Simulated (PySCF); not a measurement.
Telling isomers of C4H10FNSi apart by NMR

Single conformer, equivalent nuclei averaged, no relativistic terms, no solvent model. σ from GIAO-PBE0/pcSseg-1; coordinates at the GFN2-xTB level; PySCF 2.14.0 with density-fitted response routines.

δ = σ(ref) − σ, references computed at the same level: 1H, 13C vs TMS. Splittings of carbon signals by F and P are missing where no couplings were computed. Where no couplings were computed, multiplicities follow the n + 1 count of equivalent neighbours, and m marks all less simple cases (inequivalent or close neighbours, rings, F or P nearby). Shifts are as computed. Against solution values, carbons near 30 ppm lie about +3 ppm off and those near 130 ppm about +5 ppm. Of 1211 compounds with measured shifts, 218 miss one by over three times the rms of a fit or turn the order of signals round; such compounds aren't used in these exercises. OH and NH positions are gas-phase values without hydrogen bonding to other molecules.

(1) Tabulate the signals of `CN([SiH3])C/C=C\F`, `N[Si@@H](F)C1CCC1` and their relative energies.

(2) What is the quickest way to tell CN([SiH3])C/C=C\F from N[Si@@H](F)C1CCC1?

Results:

(1) 
```json
{"SMILES": "CN([SiH3])C/C=C\\F", "carbon types": "2×CH 1×CH2 1×CH3", "δC": "159.8, 120.8, 48.6, 37.8", "δH": "6.97 (m, 1H), 4.89 (m, 1H), 4.74 (s, 3H), 3.65 (d, 2H), 2.62 (s, 3H)", "E rel. (kcal/mol)": "64.9"}
{"SMILES": "N[Si@@H](F)C1CCC1", "carbon types": "1×CH 3×CH2", "δC": "22.8, 22.4, 22.3, 21.0", "δH": "5.31 (m, 1H), 2.57 (m, 1H), 2.36 (m, 1H), 2.35 (m, 1H), 2.05 (m, 1H), 2.05 (m, 1H), 2.04 (m, 1H), 1.81 (m, 1H), 0.51 (br s, 2H)", "E rel. (kcal/mol)": "0.0"}
```

Energies are electronic energies at PBE0/pcSseg-1 on these geometries, without zero-point or thermal terms, each for the one conformer computed, which needn't be the lowest.

(2) Both give the same number of carbon signals, but DEPT or the intensities differ. The first has an alkene CH at 159.8 ppm, the second an sp3 CH bonded to Si at 22.3 ppm. Their most deshielded carbons lie at 159.8 and 22.8 ppm. In the proton spectra the most deshielded non-exchanging signals are 6.97 (m, 1H) and 5.31 (m, 1H).

Of two timed runs behind this (PBE0/pcSseg-1 NMR shielding; inputs of 17 atoms), the shorter took 22 s of wall time and the longer 46 s, on one thread of Arm Neoverse N1 or Intel Xeon 6975P-C. The hosts were shared with other jobs.
